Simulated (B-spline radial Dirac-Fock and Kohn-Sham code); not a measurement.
**The Lr atom: differential elastic cross section for positrons at 209 eV**

Method: relativistic (Dirac) partial waves in the static field of the Dirac-Fock atom, without polarisation or absorption potentials. Computed with an atomic code on a B-spline grid. Below a few hundred eV the neglected polarisation potential matters, most of all at small angles.

| θ (°) | dσ/dΩ (Å²/sr) |
| --- | --- |
| 0 | 73.4 |
| 1 | 72.0 |
| 2 | 67.8 |
| 3 | 61.6 |
| 5 | 46.1 |
| 7 | 31.5 |
| 10 | 16.4 |
| 15 | 5.80 |
| 20 | 2.59 |
| 25 | 1.39 |
| 30 | 0.836 |
| 40 | 0.387 |
| 50 | 0.228 |
| 60 | 0.151 |
| 70 | 0.108 |
| 80 | 0.0822 |
| 90 | 0.0652 |
| 100 | 0.0537 |
| 110 | 0.0456 |
| 120 | 0.0398 |
| 130 | 0.0357 |
| 140 | 0.0326 |
| 150 | 0.0305 |
| 160 | 0.0291 |
| 170 | 0.0283 |
| 180 | 0.0280 |

The total elastic cross section is 7.14 Å², the first transport cross section 0.930 Å² and the second, weighted with (3/2) sin²θ, 1.60 Å². The mean deflection is ⟨1 − cos θ⟩ = 0.130, and 3.7 % of the collisions scatter beyond 90°.

Phase shifts modulo π (rad) for κ = −1 to −5: -0.714, 0.466, 1.303, -1.272, -0.899.
